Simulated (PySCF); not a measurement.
Correlation energy of Ca (calcium, neutral)

[Ar] 3d1 4s1, high-spin 3D determinant (an excited configuration). Calculation: PySCF 2.14, in aug-cc-pwCVTZ-X2C; scalar relativity by spin-free X2C-1e. Frozen: [Ar]; 2 electrons correlated.

With two correlated electrons CCSD is exact within the correlated space (frozen core and kept virtual orbitals).

```tsv
level	correlation energy (mhartree)
CCSD	-7.09
```

Diagnostics: T1 = 0.012, D1 = 0.0225, largest double amplitude 0.046.

Problem. Is a single reference adequate?

Solution. Yes: T1 lies below 0.03 and no double amplitude reaches 0.07.
